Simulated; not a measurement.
Z-matrix (Å, degrees):
```
C
C 1 1.498
H 1 1.095 2 109.6
H 1 1.092 2 112.2 3 119.4
H 1 1.092 2 110.7 3 -119.3
O 2 1.450 1 115.3 3 -65.8
Ge 2 1.899 1 123.6 3 -140.3
H 2 1.093 1 113.3 3 66.0
O 7 1.766 2 122.3 1 12.0
H 7 1.521 2 130.4 1 -165.9
H 9 0.961 7 112.1 2 16.5
```

Total charge 0; spin multiplicity 1.

Problem. List the PBE/def2-TZVPP orbital energies in eV. (Estimate.)

Solution. Computed: Occupied: -10805.07, -1338.35, -1191.80, -1191.77, -1191.75, -510.51, -509.92, -270.54, -269.00, -163.05, -114.55, -114.48, -114.43, -30.53, -30.44, -30.33, -30.27, -30.25, -25.00, -24.44, -18.45, -14.56, -13.90, -11.84, -11.32, -10.34, -9.93, -9.37, -8.98, -8.50, -7.98, -6.29, -5.66. Lowest empty: -1.36, -0.39, 0.15, 0.87, 1.43, 1.86, 2.34, 2.43.
